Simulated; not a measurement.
**Nudged elastic band run: AlBClFH$_{4}$O$_{2}$**

Input file:

```yaml
crystal:
  periodic: [false, false, false]
  atoms:
    - { symbol: B, position_ang: [-0.322367, 0.36496, 0.670248] }
    - { symbol: O, position_ang: [-0.554275, -0.849952, 1.254889] }
    - { symbol: H, position_ang: [-0.702257, -1.549894, 0.612979] }
    - { symbol: F, position_ang: [1.257248, 0.678048, 0.61152] }
    - { symbol: Cl, position_ang: [-0.92551, 0.679598, -1.003039] }
    - { symbol: O, position_ang: [-0.593679, 1.478296, 1.633474] }
    - { symbol: Al, position_ang: [1.198133, 2.114837, 1.755409] }
    - { symbol: H, position_ang: [1.773309, 1.763226, 3.185168] }
    - { symbol: H, position_ang: [1.414221, 3.456628, 0.959801] }
    - { symbol: H, position_ang: [-1.110623, 1.158454, 2.384352] }
basis:
  gaussian: { orbitals: def2-SVP }
hamiltonian:
  xc: pbe0
  dispersion: d4
neb:
  order_check: false
  images: 5
  f_tol: 0.03
  max_iterations: 60
  final_atoms:
    - { symbol: B, position_ang: [-0.0709838, 0.57483704, 0.38875558] }
    - { symbol: O, position_ang: [-0.7219778, -0.5962588, 1.59928335] }
    - { symbol: H, position_ang: [-0.47451626, -1.46648493, 1.25344101] }
    - { symbol: F, position_ang: [0.55030088, -0.31867383, -0.42337468] }
    - { symbol: Cl, position_ang: [-1.68255399, 1.18416061, -0.28695099] }
    - { symbol: O, position_ang: [0.668577, 1.4530042, 1.09252224] }
    - { symbol: Al, position_ang: [1.39635908, 2.65238564, 2.04468638] }
    - { symbol: H, position_ang: [1.1974149, 2.56311256, 3.61277004] }
    - { symbol: H, position_ang: [2.25150916, 3.76682006, 1.32087893] }
    - { symbol: H, position_ang: [-1.67992916, -0.51870155, 1.46278914] }
  initial_path:
    images:
      - { positions_ang: [[-0.322367, 0.36496, 0.670248], [-0.554275, -0.849952, 1.254889], [-0.702257, -1.549894, 0.612979], [1.257248, 0.678048, 0.61152], [-0.92551, 0.679598, -1.003039], [-0.593679, 1.478296, 1.633474], [1.198133, 2.114837, 1.755409], [1.773309, 1.763226, 3.185168], [1.414221, 3.456628, 0.959801], [-1.110623, 1.158454, 2.384352]] }
      - { positions_ang: [[-0.2039382, 0.24586393, 0.44372744], [-0.38054368, -0.56681522, 1.41973573], [-0.78759363, -1.12364503, 1.0922483], [1.2381197, 0.45044664, 0.19899617], [-1.130916, 0.4643536, -1.00167533], [-0.35880901, 1.52718048, 1.26923336], [1.02921194, 2.12006914, 1.88551417], [1.5598443, 1.52815684, 3.18645288], [1.19560822, 3.51978983, 1.47622395], [-0.72678366, 1.1288008, 2.09434432]] }
      - { positions_ang: [[-0.08550939, 0.12676785, 0.21720689], [-0.20681236, -0.28367844, 1.58458247], [-0.87293025, -0.69739607, 1.57151761], [1.21899141, 0.22284529, -0.21352767], [-1.336322, 0.24910919, -1.00031165], [-0.12393902, 1.57606497, 0.90499272], [0.86029088, 2.12530128, 2.01561934], [1.3463796, 1.29308768, 3.18773775], [0.97699544, 3.58295166, 1.99264689], [-0.34294432, 1.0991476, 1.80433664]] }
      - { positions_ang: [[0.03291941, 0.00767178, -0.00931367], [-0.03308104, -0.00054166, 1.7494292], [-0.95826688, -0.2711471, 2.05078691], [1.19986311, -0.00475607, -0.6260515], [-1.54172801, 0.03386479, -0.99894798], [0.11093098, 1.62494945, 0.54075208], [0.69136983, 2.13053342, 2.14572451], [1.13291491, 1.05801851, 3.18902263], [0.75838267, 3.64611348, 2.50906984], [0.04089502, 1.06949439, 1.51432897]] }
      - { positions_ang: [[-0.00171499, 0.19672687, 0.12337608], [-0.26271329, -0.19911404, 1.69938059], [-0.79701667, -0.66959305, 1.78500495], [0.98334237, -0.10939532, -0.55849256], [-1.58867, 0.41729673, -0.76161565], [0.29681298, 1.56763437, 0.72467547], [0.92636625, 2.30448416, 2.11204513], [1.1544149, 1.55971653, 3.33027177], [1.2560915, 3.68634901, 2.1130062], [-0.53271304, 0.54009575, 1.49714902]] }
      - { positions_ang: [[-0.0363494, 0.38578195, 0.25606583], [-0.49234555, -0.39768642, 1.64933197], [-0.63576647, -1.06803899, 1.51922298], [0.76682162, -0.21403458, -0.49093362], [-1.635612, 0.80072867, -0.52428332], [0.48269499, 1.51031929, 0.90859885], [1.16136267, 2.4784349, 2.07836575], [1.1759149, 2.06141455, 3.4715209], [1.75380033, 3.72658453, 1.71694256], [-1.1063211, 0.0106971, 1.47996908]] }
      - { positions_ang: [[-0.0709838, 0.57483704, 0.38875558], [-0.7219778, -0.5962588, 1.59928335], [-0.47451626, -1.46648493, 1.25344101], [0.55030088, -0.31867383, -0.42337468], [-1.68255399, 1.18416061, -0.28695099], [0.668577, 1.4530042, 1.09252224], [1.39635908, 2.65238564, 2.04468638], [1.1974149, 2.56311256, 3.61277004], [2.25150916, 3.76682006, 1.32087893], [-1.67992916, -0.51870155, 1.46278914]] }
```

Command:

```bash
$ dft run input.yaml --threads 4 --pin off --max-ram 5120MiB --backend cpu --events-out ev --progress --plain --runs-dir out
```

Output, in part (warnings, iteration lines):

```
NEB end point (image 0): max|allowed force component| = 2.048e-2 eV/Å (the criterion of neb.relax_end_points is 1.000e-2)
NEB end point (image 6): max|allowed force component| = 2.745e-2 eV/Å (the criterion of neb.relax_end_points is 1.000e-2)
NEB iter   1: max|band force component| = 3.516e1 eV/Å  barrier→ = 8.1749 eV  barrier← = 7.2430 eV  Δτ_max = 0.2000 Å  (189 SCF iters)
NEB iter   2: max|band force component| = 3.633e0 eV/Å  barrier→ = 4.1595 eV  barrier← = 3.2276 eV  Δτ_max = 0.1979 Å  (168 SCF iters)
NEB iter   3: max|band force component| = 1.984e0 eV/Å  barrier→ = 3.0518 eV  barrier← = 2.1199 eV  Δτ_max = 0.2000 Å  (148 SCF iters)
NEB iter   4: max|band force component| = 9.853e-1 eV/Å  barrier→ = 2.4912 eV  barrier← = 1.5593 eV  Δτ_max = 0.2000 Å  (145 SCF iters)
NEB iter   5: max|band force component| = 1.043e0 eV/Å  barrier→ = 2.1818 eV  barrier← = 1.2500 eV  Δτ_max = 0.2000 Å  (149 SCF iters)
NEB iter   6: max|band force component| = 6.793e-1 eV/Å  barrier→ = 1.9723 eV  barrier← = 1.0404 eV  Δτ_max = 0.2000 Å  (143 SCF iters)
NEB iter   7: max|band force component| = 7.832e-1 eV/Å  barrier→ = 1.8482 eV  barrier← = 0.9163 eV  Δτ_max = 0.1009 Å  (146 SCF iters)
NEB iter   8: max|band force component| = 5.173e-1 eV/Å  barrier→ = 1.8059 eV  barrier← = 0.8740 eV  Δτ_max = 0.1007 Å  (151 SCF iters)
NEB iter   9: max|band force component| = 2.905e-1 eV/Å  barrier→ = 1.7675 eV  barrier← = 0.8356 eV  CI = image 3  Δτ_max = 0.2000 Å  (150 SCF iters)
NEB iter  10: max|band force component| = 2.631e-1 eV/Å  barrier→ = 1.6932 eV  barrier← = 0.7613 eV  CI = image 3  Δτ_max = 0.2000 Å  (146 SCF iters)
NEB iter  11: max|band force component| = 2.615e-1 eV/Å  barrier→ = 1.6187 eV  barrier← = 0.6868 eV  CI = image 3  Δτ_max = 0.2000 Å  (145 SCF iters)
NEB iter  12: max|band force component| = 3.329e-1 eV/Å  barrier→ = 1.5645 eV  barrier← = 0.6326 eV  CI = image 3  Δτ_max = 0.1007 Å  (145 SCF iters)
NEB iter  13: max|band force component| = 2.508e-1 eV/Å  barrier→ = 1.5362 eV  barrier← = 0.6044 eV  CI = image 3  Δτ_max = 0.1004 Å  (149 SCF iters)
NEB iter  14: max|band force component| = 2.189e-1 eV/Å  barrier→ = 1.5155 eV  barrier← = 0.5836 eV  CI = image 3  Δτ_max = 0.1017 Å  (150 SCF iters)
NEB iter  15: max|band force component| = 4.014e-1 eV/Å  barrier→ = 1.5089 eV  barrier← = 0.5771 eV  CI = image 3  Δτ_max = 0.0502 Å  (150 SCF iters)
NEB iter  16: max|band force component| = 1.473e-1 eV/Å  barrier→ = 1.5041 eV  barrier← = 0.5722 eV  CI = image 3  Δτ_max = 0.1004 Å  (151 SCF iters)
NEB iter  17: max|band force component| = 3.062e-1 eV/Å  barrier→ = 1.5021 eV  barrier← = 0.5703 eV  CI = image 3  Δτ_max = 0.0501 Å  (152 SCF iters)
NEB iter  18: max|band force component| = 1.085e-1 eV/Å  barrier→ = 1.5012 eV  barrier← = 0.5693 eV  CI = image 3  Δτ_max = 0.0651 Å  (154 SCF iters)
NEB iter  19: max|band force component| = 2.032e-1 eV/Å  barrier→ = 1.5005 eV  barrier← = 0.5686 eV  CI = image 3  Δτ_max = 0.0325 Å  (152 SCF iters)
NEB iter  20: max|band force component| = 8.306e-2 eV/Å  barrier→ = 1.4995 eV  barrier← = 0.5676 eV  CI = image 3  Δτ_max = 0.0650 Å  (154 SCF iters)
NEB iter  21: max|band force component| = 7.813e-2 eV/Å  barrier→ = 1.4974 eV  barrier← = 0.5656 eV  CI = image 3  Δτ_max = 0.0651 Å  (152 SCF iters)
NEB iter  22: max|band force component| = 9.748e-2 eV/Å  barrier→ = 1.4931 eV  barrier← = 0.5612 eV  CI = image 3  Δτ_max = 0.0325 Å  (153 SCF iters)
NEB iter  23: max|band force component| = 1.364e-1 eV/Å  barrier→ = 1.4907 eV  barrier← = 0.5588 eV  CI = image 3  Δτ_max = 0.0162 Å  (153 SCF iters)
NEB iter  24: max|band force component| = 7.196e-2 eV/Å  barrier→ = 1.4890 eV  barrier← = 0.5571 eV  CI = image 3  Δτ_max = 0.0325 Å  (150 SCF iters)
NEB iter  25: max|band force component| = 8.318e-2 eV/Å  barrier→ = 1.4854 eV  barrier← = 0.5535 eV  CI = image 3  Δτ_max = 0.0325 Å  (153 SCF iters)
NEB iter  26: max|band force component| = 1.090e-1 eV/Å  barrier→ = 1.4810 eV  barrier← = 0.5491 eV  CI = image 3  Δτ_max = 0.0325 Å  (153 SCF iters)
NEB iter  27: max|band force component| = 1.486e-1 eV/Å  barrier→ = 1.4756 eV  barrier← = 0.5438 eV  CI = image 3  Δτ_max = 0.0326 Å  (150 SCF iters)
NEB iter  28: max|band force component| = 1.765e-1 eV/Å  barrier→ = 1.4694 eV  barrier← = 0.5375 eV  CI = image 3  Δτ_max = 0.0325 Å  (152 SCF iters)
NEB iter  29: max|band force component| = 2.127e-1 eV/Å  barrier→ = 1.4622 eV  barrier← = 0.5303 eV  CI = image 3  Δτ_max = 0.0651 Å  (148 SCF iters)
NEB iter  30: max|band force component| = 3.055e-1 eV/Å  barrier→ = 1.4476 eV  barrier← = 0.5157 eV  CI = image 3  Δτ_max = 0.1304 Å  (153 SCF iters)
NEB iter  31: max|band force component| = 5.174e-1 eV/Å  barrier→ = 1.4091 eV  barrier← = 0.4772 eV  CI = image 3  Δτ_max = 0.0651 Å  (149 SCF iters)
NEB iter  32: max|band force component| = 4.834e-1 eV/Å  barrier→ = 1.3889 eV  barrier← = 0.4570 eV  CI = image 3  Δτ_max = 0.0651 Å  (153 SCF iters)
NEB iter  33: max|band force component| = 6.608e-1 eV/Å  barrier→ = 1.3605 eV  barrier← = 0.4287 eV  CI = image 3  Δτ_max = 0.1303 Å  (154 SCF iters)
NEB iter  34: max|band force component| = 7.528e-1 eV/Å  barrier→ = 1.2941 eV  barrier← = 0.3622 eV  CI = image 3  Δτ_max = 0.2000 Å  (150 SCF iters)
NEB iter  35: max|band force component| = 7.254e-1 eV/Å  barrier→ = 1.2181 eV  barrier← = 0.2862 eV  CI = image 3  Δτ_max = 0.1014 Å  (148 SCF iters)
NEB iter  36: max|band force component| = 5.921e-1 eV/Å  barrier→ = 1.1941 eV  barrier← = 0.2622 eV  CI = image 3  Δτ_max = 0.1005 Å  (152 SCF iters)
NEB iter  37: max|band force component| = 4.534e-1 eV/Å  barrier→ = 1.1767 eV  barrier← = 0.2448 eV  CI = image 3  Δτ_max = 0.0998 Å  (154 SCF iters)
NEB iter  38: max|band force component| = 4.721e-1 eV/Å  barrier→ = 1.1649 eV  barrier← = 0.2331 eV  CI = image 3  Δτ_max = 0.1005 Å  (150 SCF iters)
NEB iter  39: max|band force component| = 1.556e0 eV/Å  barrier→ = 1.1629 eV  barrier← = 0.2310 eV  CI = image 3  Δτ_max = 0.0500 Å  (149 SCF iters)
NEB iter  40: max|band force component| = 7.292e-1 eV/Å  barrier→ = 1.1602 eV  barrier← = 0.2283 eV  CI = image 3  Δτ_max = 0.0999 Å  (151 SCF iters)
NEB iter  41: max|band force component| = 3.785e-1 eV/Å  barrier→ = 1.1592 eV  barrier← = 0.2273 eV  CI = image 3  Δτ_max = 0.1000 Å  (151 SCF iters)
NEB iter  42: max|band force component| = 3.326e-1 eV/Å  barrier→ = 1.1590 eV  barrier← = 0.2271 eV  CI = image 3  Δτ_max = 0.0992 Å  (146 SCF iters)
NEB iter  43: max|band force component| = 1.360e-1 eV/Å  barrier→ = 1.1588 eV  barrier← = 0.2270 eV  CI = image 3  Δτ_max = 0.1963 Å  (146 SCF iters)
NEB iter  44: max|band force component| = 2.841e-1 eV/Å  barrier→ = 1.1588 eV  barrier← = 0.2269 eV  CI = image 3  Δτ_max = 0.0996 Å  (141 SCF iters)
NEB iter  45: max|band force component| = 2.242e-1 eV/Å  barrier→ = 1.1588 eV  barrier← = 0.2269 eV  CI = image 3  Δτ_max = 0.0998 Å  (143 SCF iters)
NEB iter  46: max|band force component| = 1.841e-1 eV/Å  barrier→ = 1.1588 eV  barrier← = 0.2269 eV  CI = image 3  Δτ_max = 0.0995 Å  (145 SCF iters)
NEB iter  47: max|band force component| = 2.801e-1 eV/Å  barrier→ = 1.1587 eV  barrier← = 0.2269 eV  CI = image 3  Δτ_max = 0.0501 Å  (139 SCF iters)
NEB iter  48: max|band force component| = 4.376e-1 eV/Å  barrier→ = 1.1587 eV  barrier← = 0.2269 eV  CI = image 3  Δτ_max = 0.0250 Å  (142 SCF iters)
NEB iter  49: max|band force component| = 2.172e-1 eV/Å  barrier→ = 1.1587 eV  barrier← = 0.2269 eV  CI = image 3  Δτ_max = 0.0498 Å  (136 SCF iters)
NEB iter  50: max|band force component| = 2.553e-1 eV/Å  barrier→ = 1.1587 eV  barrier← = 0.2269 eV  CI = image 3  Δτ_max = 0.0995 Å  (140 SCF iters)
NEB iter  51: max|band force component| = 3.467e-1 eV/Å  barrier→ = 1.1587 eV  barrier← = 0.2269 eV  CI = image 3  Δτ_max = 0.1000 Å  (140 SCF iters)
NEB iter  52: max|band force component| = 2.041e-1 eV/Å  barrier→ = 1.1587 eV  barrier← = 0.2269 eV  CI = image 3  Δτ_max = 0.1987 Å  (138 SCF iters)
NEB iter  53: max|band force component| = 4.977e-1 eV/Å  barrier→ = 1.1587 eV  barrier← = 0.2269 eV  CI = image 3  Δτ_max = 0.0997 Å  (132 SCF iters)
NEB iter  54: max|band force component| = 1.285e-1 eV/Å  barrier→ = 1.1587 eV  barrier← = 0.2269 eV  CI = image 3  Δτ_max = 0.0845 Å  (139 SCF iters)
NEB iter  55: max|band force component| = 2.605e-1 eV/Å  barrier→ = 1.1587 eV  barrier← = 0.2269 eV  CI = image 3  Δτ_max = 0.0420 Å  (138 SCF iters)
NEB iter  56: max|band force component| = 1.147e-1 eV/Å  barrier→ = 1.1587 eV  barrier← = 0.2269 eV  CI = image 3  Δτ_max = 0.0839 Å  (141 SCF iters)
NEB iter  57: max|band force component| = 1.537e-1 eV/Å  barrier→ = 1.1587 eV  barrier← = 0.2269 eV  CI = image 3  Δτ_max = 0.0420 Å  (138 SCF iters)
NEB iter  58: max|band force component| = 9.795e-2 eV/Å  barrier→ = 1.1587 eV  barrier← = 0.2269 eV  CI = image 3  Δτ_max = 0.0421 Å  (141 SCF iters)
NEB iter  59: max|band force component| = 8.530e-2 eV/Å  barrier→ = 1.1587 eV  barrier← = 0.2269 eV  CI = image 3  Δτ_max = 0.0420 Å  (135 SCF iters)
NEB iter  60: max|band force component| = 1.292e-1 eV/Å  barrier→ = 1.1587 eV  barrier← = 0.2269 eV  CI = image 3  Δτ_max = 0.0211 Å  (134 SCF iters)
Error: NEB band did not converge after 60 iterations: max|band force component| = 1.29e-1 eV/Å (threshold 3.0e-2); raise `neb.max_iterations` in a new run, which can start from the last band evaluated (`neb.initial_path`, with `crystal.atoms` and `neb.final_atoms` set to its first and last images), …
```

It did not converge within its limit. The band didn't meet its force threshold, so its energies are provisional: the largest band force was still 0.13 eV/Å, and over the last iterations the top stayed at 1.16 eV. Neighbouring images lie up to 3.5 Å apart, so the band is torn or far too coarse. Inner images lie below an end point, which means an intermediate or an end that isn't the lowest structure nearby. The orbitals stay closed-shell, which can raise the energy where a bond breaks towards radicals; this wasn't checked here.

Final band (atoms are numbered from 1 in the order of the input):

```tsv
image	path coordinate (Å)	energy (eV)	F4–Al7 (Å)	O6–H10 (Å)	O2–H10 (Å)
0	0.00	0.00	1.84	0.97	2.37
1	3.51	0.40	1.83	0.96	2.52
2	7.03	-0.38	3.28	0.97	2.46
3	10.54	1.16	3.62	1.30	1.18
4	13.00	0.74	3.63	3.04	0.97
5	15.45	0.90	3.58	2.24	0.97
6	17.91	0.93	3.95	3.09	0.97
```

Run time: 8.8 min on 4 threads of Arm Neoverse V1, with other jobs on the host, peak memory 0.27 GiB.
